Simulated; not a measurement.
Er2+, configuration [Xe] 4f12 (the NIST ground configuration).

Method: Dirac Kohn-Sham, PBEsol, spin-unpolarised, spherical densities, finite nucleus; open shells are shared between the two j in proportion to 2j + 1; Fermi nuclear charge, rms radius 5.2516 fm; computed with a radial shooting solver on a logarithmic mesh with Libxc functionals.

Energy parts (hartree):
| part | energy |
|---|---|
| total | -13093.5056 |
| kinetic | 14447.4173 |
| electron-nucleus | -32364.6879 |
| Hartree | 5098.4936 |
| exchange-correlation | -274.7285 |

Orbitals (lengths in bohr, moments of r in powers of bohr; r(90%) holds 90 % of the orbital's charge):
1s1/2: occ. 2; eigenvalue (hartree) -2105.210; r(90%) 0.0369
2s1/2: occ. 2; eigenvalue (hartree) -353.9284; r(90%) 0.134
2p1/2: occ. 2; eigenvalue (hartree) -337.2124; r(90%) 0.118
2p3/2: occ. 4; eigenvalue (hartree) -303.5389; r(90%) 0.128
3s1/2: occ. 2; eigenvalue (hartree) -79.69445; r(90%) 0.331
3p1/2: occ. 2; eigenvalue (hartree) -72.34531; r(90%) 0.323
3p3/2: occ. 4; eigenvalue (hartree) -65.27386; r(90%) 0.342
3d3/2: occ. 4; eigenvalue (hartree) -52.67643; r(90%) 0.314
3d5/2: occ. 6; eigenvalue (hartree) -51.13031; r(90%) 0.319
4s1/2: occ. 2; eigenvalue (hartree) -16.12822; r(90%) 0.731
4p1/2: occ. 2; eigenvalue (hartree) -13.19061; r(90%) 0.754
4p3/2: occ. 4; eigenvalue (hartree) -11.59711; r(90%) 0.799
4d3/2: occ. 4; eigenvalue (hartree) -6.75713; r(90%) 0.869
4d5/2: occ. 6; eigenvalue (hartree) -6.46764; r(90%) 0.886
5s1/2: occ. 2; eigenvalue (hartree) -2.43413; r(90%) 1.81
5p1/2: occ. 2; eigenvalue (hartree) -1.64084; r(90%) 2.08
5p3/2: occ. 4; eigenvalue (hartree) -1.44176; r(90%) 2.24
4f5/2: occ. 5.14286; eigenvalue (hartree) -0.66346; r(90%) 1.42
4f7/2: occ. 6.85714; eigenvalue (hartree) -0.62351; r(90%) 1.46
6s1/2: occ. 0; eigenvalue (hartree) -0.53973; r(90%) 4.76
5d3/2: occ. 0; eigenvalue (hartree) -0.50057; r(90%) 3.75
5d5/2: occ. 0; eigenvalue (hartree) -0.48729; r(90%) 3.84
6p1/2: occ. 0; eigenvalue (hartree) -0.38934; r(90%) 5.74
6p3/2: occ. 0; eigenvalue (hartree) -0.36560; r(90%) 6.05

The highest occupied level is 4f7/2 at -16.966 eV. Summed over all electrons, <r^2> = 37.14 bohr^2, which gives a Langevin (diamagnetic) susceptibility term of -29.4 x 10^-6 cm^3/mol.

The calculation behind this took 0.24 s on one thread of Arm Neoverse N1. The host was shared with other jobs.
